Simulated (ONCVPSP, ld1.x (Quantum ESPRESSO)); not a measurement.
**Pseudopotentials across the periodic table**

Generated with ld1.x 7.5 (TM, RRKJ, ultrasoft, PAW), atompaw 4.2 or ONCVPSP 4.0.1. The cutoff is in Ry: for ld1.x and atompaw files where the sum of valence levels is converged to 10 mRy in a Bessel basis, for ONCV files where the hardest occupied wave has 1 mHa per electron of residual kinetic energy. The error is the largest all-electron minus pseudo excitation energy over each file’s own four to seven test configurations (ionisations up to +4, promotions, holes and added fractions of an electron), all of which were solved. The labels leave out finer settings (local radius, basis sizes, second energies), which also bear on the numbers. Spin-polarised tests are not counted. The rows are a selection from randomly drawn settings: files with unsolved tests, undetermined cutoffs or missed reference levels are left out.

A true bound ghost makes a file unfit for plane-wave use even where its test errors are small: the radial tests pick states by their node count and pass the ghost by.

| element | potential | cutoff (Ry) | largest error (meV) | bound ghosts |
| --- | --- | --- | --- | --- |
| N | ONCV, PBE, scalar-relativistic, rc 0.85/1.25/1.25 (spd), local smoothed, core correction yes, reference 2s2 2p3, qcut 7.8/6.4/6.5, projectors 2/2/1 | 137 | +650 | none |
| Ga | ONCV, PBEsol, non-relativistic, rc 1.65/2.50 (sp), local s, core correction yes, reference 4s2 4p1, qcut 4.6/3.1, projectors 0/1 | 15 | -185 | p |
| Ge | TM, PBE, scalar-relativistic, rc 1.70/0.65/1.00 (spd), local d, core correction yes, reference 3p6 3d10 4s2 4p0 | 260 | -928 | s |
| Se | ONCV, LDA (Perdew-Wang 92), scalar-relativistic, rc 0.90/0.85/1.05 (spd), local smoothed, core correction yes, reference 3s2 3p6 3d10 4s2 4p4, qcut 11.4/19.5/15.5, projectors 2/3/2 | 190 | -4.3 | none |

Q: Fill in the row for No: ONCV, PBE, scalar-relativistic, rc 1.85/2.90/3.75 (spd), local smoothed, core correction no, reference 6s2 6p6 6d1 7s1.75 7p0.25, qcut 6.1/5.8/4.2, projectors 2/2/1.

A: cutoff 35 Ry, largest error +36 meV, bound ghosts: none.

Cost: 5 timed runs behind this needed 1.9 to 4.9 s of wall time each (median 3.3 s), on one thread (processor not recorded).
